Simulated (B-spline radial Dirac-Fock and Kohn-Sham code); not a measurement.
**Kohn-Sham estimates against Dirac-Fock for the levels of Es²⁺**

System: Es²⁺ in the configuration [Rn] 5f11.

The density-functional columns are spherical, spin-unpolarised Dirac-Kohn-Sham results without Breit or QED terms: −ε is minus the orbital energy of the initial state and ΔSCF the difference of two total energies. The reference in the last column comes from ΔSCF Dirac-Fock with Breit, self-energy and vacuum polarisation, finite nucleus, configuration average. All numbers are from a radial atomic solver, in eV; a selection of levels is shown. The Kohn-Sham columns are given as differences from the reference. For the 1s level of heavy atoms much of the gap between ΔSCF and the reference is the Breit and QED part, -956.0 eV here; for other levels the error of the functional can be larger.

```
level  PBE −ε − DF  PBE ΔSCF − DF  LDA −ε − DF  LDA ΔSCF − DF  Dirac-Fock
   1s       +188.9        +1064.9        +90.0         +962.3    138412.5
   2s       -165.3           +3.0       -182.2          -13.5     26812.0
2p1/2        -84.3         +140.3        -93.2         +131.6     25884.2
2p3/2       -151.7          +12.4       -154.8           +9.6     20402.6
   3s       -118.1          -68.6       -122.6          -73.0      7008.3
3p1/2        -92.1          -37.6        -94.1          -39.5      6586.4
3p3/2        -97.7          -53.0        -98.2          -53.3      5289.1
3d3/2        -72.7          -17.8        -72.4          -17.4      4638.8
3d5/2        -76.7          -24.8        -76.3          -24.4      4390.5
   4s        -70.9          -50.0        -73.0          -52.0      1908.4
4p1/2        -60.1          -38.9        -61.0          -39.7      1713.2
4p3/2        -58.6          -40.1        -59.4          -40.8      1359.7
4d3/2        -43.7          -24.8        -43.7          -24.8      1052.9
4d5/2        -43.4          -25.2        -43.5          -25.1       989.8
   5s        -28.2          -17.9        -27.8          -17.5       458.6
5p1/2        -22.5          -12.4        -21.9          -11.8       377.2
5p3/2        -23.8          -14.6        -23.9          -14.6       288.3
5d3/2        -13.9           -5.1        -13.7           -4.9       167.2
5d5/2        -13.9           -5.3        -13.8           -5.1       153.8
   5f         -3.8           +3.4         -3.5           +3.7       22.60
   6s         -9.1           -2.2         -8.7           -1.8       81.21
6p1/2         -5.3           +1.3         -4.9           +1.7       55.06
6p3/2         -4.6           +1.4         -4.3           +1.7       40.50
```

Values without a named source are computed, but for edge energies of neutral atoms, which are taken from tables.
